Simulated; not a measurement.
The multiplicity was assumed; other spin states weren't computed. def2 core potentials replace the inner electrons of Zr.

# Zr6O4(OH)4(CH3CO2)12 (charge 0, multiplicity 1)

All values below come from PBE-D3(BJ)/def2-SVP.

```
Item                                           Value
--------------------------------------  ------------
HOMO                                        -5.92 eV
dipole moment                              0.085 e·Å
LUMO                                        -1.86 eV
HOMO–LUMO gap                                4.06 eV
vertical ionisation energy (Delta-SCF)       7.36 eV
total energy                            -98631.60 eV
```

```xyz
102

Zr     2.4912     0.0124    -0.0100
Zr    -0.0188     2.5212     0.0069
Zr    -0.0081     0.0069     2.5096
Zr    -2.5276     0.0106     0.0120
Zr    -0.0171    -2.4975    -0.0049
Zr    -0.0296     0.0180    -2.5075
O      1.3926     1.4136     1.4033
H      1.9591     1.9718     1.9635
O      1.0211     1.0583    -1.0447
O      1.0315    -1.0347     1.0389
O      1.3812    -1.3895    -1.4138
H      1.9438    -1.9510    -1.9746
O     -1.0567     1.0514     1.0495
O     -1.4296     1.4198    -1.3948
H     -1.9910     1.9811    -1.9571
O     -1.4156    -1.3976     1.4087
H     -1.9734    -1.9632     1.9702
O     -1.0655    -1.0300    -1.0407
O      3.5514     1.9759    -0.0656
O      1.9523     3.5812    -0.0661
C      3.1619     3.1881    -0.1367
C      4.2361     4.2385    -0.3258
H      5.0377     4.0947     0.4248
H      3.8167     5.2574    -0.2573
H      4.7018     4.0938    -1.3220
O      3.5589    -0.0599     1.9558
O      1.9610    -0.0541     3.5626
C      3.1704    -0.1346     3.1670
C      4.2261    -0.3664     4.2273
H      4.2328    -1.4481     4.4763
H      3.9719     0.1821     5.1533
H      5.2285    -0.0858     3.8581
O      3.5525    -1.9548     0.0432
O      1.9508    -3.5578     0.0454
C      3.1612    -3.1655     0.1202
C      4.2207    -4.2229     0.3468
H      3.8957    -5.1988    -0.0571
H      4.3622    -4.3370     1.4420
H      5.1875    -3.9095    -0.0873
O      3.5414     0.0790    -1.9799
O      1.9351     0.0852    -3.5782
C      3.1467     0.1503    -3.1905
C      4.2193     0.3114    -4.2475
H      4.9044    -0.5594    -4.2100
H      4.8297     1.2061    -4.0137
H      3.7780     0.4011    -5.2554
O     -0.0686     3.5763     1.9729
O     -0.0712     1.9733     3.5739
C     -0.1313     3.1850     3.1848
C     -0.2560     4.2595     4.2446
H     -0.5183     3.8236     5.2244
H     -1.0078     5.0091     3.9321
H      0.7141     4.7909     4.3310
O     -1.9855     3.5793     0.0818
O     -3.5875     1.9771     0.0862
C     -3.1968     3.1886     0.1501
C     -4.2624     4.2577     0.2727
H     -5.1761     3.8480     0.7394
H     -4.5250     4.6130    -0.7456
H     -3.8771     5.1244     0.8404
O      0.0357     3.5859    -1.9571
O      0.0293     1.9869    -3.5627
C      0.1082     3.1967    -3.1687
C      0.3366     4.2549    -4.2267
H     -0.0289     5.2400    -3.8850
H     -0.1343     3.9608    -5.1825
H      1.4299     4.3347    -4.4012
O     -1.9734     0.0691     3.5779
O     -3.5783     0.0614     1.9786
C     -3.1851     0.1313     3.1900
C     -4.2594     0.2879     4.2455
H     -4.9474    -0.5801     4.1998
H     -4.8652     1.1869     4.0160
H     -3.8204     0.3698     5.2550
O      0.0593    -1.9602     3.5663
O      0.0608    -3.5606     1.9621
C      0.1414    -3.1698     3.1724
C      0.3831    -4.2252     4.2306
H      0.0336    -5.2158     3.8884
H     -0.0950    -3.9380     5.1850
H      1.4769    -4.2875     4.4094
O     -3.5851    -1.9609    -0.0569
O     -1.9794    -3.5597    -0.0550
C     -3.1916    -3.1704    -0.1288
C     -4.2418    -4.2402    -0.3404
H     -4.1885    -4.5751    -1.3970
H     -5.2550    -3.8501    -0.1390
H     -4.0225    -5.1223     0.2906
O     -3.5960    -0.0479    -1.9511
O     -1.9993    -0.0405    -3.5590
C     -3.2088    -0.1182    -3.1633
C     -4.2665    -0.3399    -4.2233
H     -4.2801    -1.4207    -4.4753
H     -4.0102     0.2104    -5.1477
H     -5.2668    -0.0543    -3.8519
O     -0.0893    -3.5513    -1.9741
O     -0.0975    -1.9470    -3.5742
C     -0.1591    -3.1588    -3.1851
C     -0.2912    -4.2316    -4.2460
H     -0.5780    -3.7952    -5.2189
H     -1.0252    -4.9937    -3.9219
H      0.6848    -4.7480    -4.3555
```
